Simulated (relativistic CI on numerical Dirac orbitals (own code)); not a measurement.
# Line list: Forbidden lines, Rg LXI

Computed by Dirac-Coulomb-Breit CI, orbitals from a KLI potential per configuration, model QED (radiative potential, 1s self-energy scaled to tabulated hydrogen-like ionisation energies up to Z = 110 and extrapolated), unscaled Slater integrals (own radial code, finite nucleus).

CI space (outside the closed core [Ar] 3d10): 4s2.4p6.4d10.4f5, 4s2.4p6.4d9.4f6, 4s2.4p6.4d10.4f4.5s, 4s2.4p5.4d10.4f6, 4s2.4p6.4d10.4f3.5s2, 4s2.4p6.4d10.4f4.5p, 4s.4p6.4d10.4f6, 4s2.4p6.4d10.4f3.5s.5p, 4s2.4p6.4d10.4f4.5d, 4s2.4p6.4d10.4f3.5s.5d, 4s2.4p6.4d10.4f3.5p2, 4p6.4d10.4f7, 4s2.4p5.4d10.4f4.5s2. Levels of other configurations are missing.

```csv
λ vac (nm),Lower,Upper,Type,A (s⁻¹),E lower (cm⁻¹),E upper (cm⁻¹)
27.795,4s2.4p6.4d10.4f5 6H°_5/2 [3],4s2.4p6.4d10.4f5 4F°_5/2 [25],M1,6.28e+05,300434,660211
27.926,4s2.4p6.4d10.4f5 2L°_15/2 [6],4s2.4p6.4d10.4f5 4K°_13/2 [35],M1,2.74e+05,333420,691509
29.073,4s2.4p6.4d10.4f5 4G°_7/2 [2],4s2.4p6.4d10.4f5 6F°_7/2 [19],M1,3.06e+05,285835,629799
29.939,4s2.4p6.4d10.4f5 4G°_7/2 [2],4s2.4p6.4d10.4f5 6F°_5/2 [17],M1,5.21e+05,285835,619852
30.361,4s2.4p6.4d10.4f5 6H°_5/2 [3],4s2.4p6.4d10.4f5 6F°_7/2 [19],M1,8.21e+05,300434,629799
31.107,4s2.4p6.4d10.4f5 2H°_9/2 [7],4s2.4p6.4d10.4f5 4G°_7/2 [26],M1,4.32e+05,348835,670305
31.297,4s2.4p6.4d10.4f5 4G°_7/2 [2],4s2.4p6.4d10.4f5 6H°_9/2 [16],M1,1.39e+06,285835,605357
31.307,4s2.4p6.4d10.4f5 6H°_5/2 [3],4s2.4p6.4d10.4f5 6F°_5/2 [17],M1,6.05e+05,300434,619852
32.169,4s2.4p6.4d10.4f5 2K°_13/2 [9],4s2.4p6.4d10.4f5 4L°_15/2 [29],M1,3.41e+05,368724,679583
32.209,4s2.4p6.4d10.4f5 4F°_3/2 [4],4s2.4p6.4d10.4f5 6F°_5/2 [17],M1,4.64e+05,309381,619852
32.226,4s2.4p6.4d10.4f5 2L°_15/2 [6],4s2.4p6.4d10.4f5 4M°_17/2 [24],M1,5.19e+05,333420,643728
32.323,4s2.4p6.4d10.4f5 4G°_5/2 [1],4s2.4p6.4d10.4f5 4F°_3/2 [4],M1,4.37e+05,0,309381
33.003,4s2.4p6.4d10.4f5 4D°_1/2 [5],4s2.4p6.4d10.4f5 4F°_3/2 [20],M1,6.06e+05,331229,634234
33.285,4s2.4p6.4d10.4f5 4G°_5/2 [1],4s2.4p6.4d10.4f5 6H°_5/2 [3],M1,7.18e+05,0,300434
34.123,4s2.4p6.4d10.4f5 2L°_15/2 [6],4s2.4p6.4d10.4f5 4M°_15/2 [18],M1,6.59e+05,333420,626478
34.923,4s2.4p6.4d10.4f5 2H°_9/2 [7],4s2.4p6.4d10.4f5 6H°_11/2 [21],M1,4.57e+05,348835,635176
34.985,4s2.4p6.4d10.4f5 4G°_5/2 [1],4s2.4p6.4d10.4f5 4G°_7/2 [2],M1,8.39e+05,0,285835
35.620,4s2.4p6.4d10.4f5 2I°_11/2 [8],4s2.4p6.4d10.4f5 4L°_13/2 [23],M1,2.34e+05,362132,642872
36.477,4s2.4p6.4d10.4f5 2K°_13/2 [9],4s2.4p6.4d10.4f5 4L°_13/2 [23],M1,4.25e+05,368724,642872
36.624,4s2.4p6.4d10.4f5 2I°_11/2 [8],4s2.4p6.4d10.4f5 6H°_11/2 [21],M1,2.78e+05,362132,635176
```

Terms are leading LS components. Brackets give the number of a level in order of energy, since labels repeat. The list gives strong lines, with weight on those to low levels, among the lowest 400 of 9793 levels, so that lines to higher ones, which can be the strongest, are missing. Levels whose partners in the same complex of configurations lie outside the list can be far off, and so can their lines. Rates are taken at the computed energies, electric ones in the length gauge.

At this charge energies of transitions that change n are usually good to better than 1 %, and those within a shell (Δn = 0) to a few per cent.

(1) From the table, what is the radiative lifetime of 4s2.4p6.4d10.4f5 6F°_5/2?

## Answers

(1) The listed rates from this level add up to about 1.59e+06 s⁻¹, 99 % of its decay; with all channels τ = 6.24e-07 s.

LS names give the leading component of a level, which can be under half, so a name can repeat, a term be missing and a line seem to break the LS rules.

The run behind this needed 9.7 s (wall time) on one thread (processor not recorded).
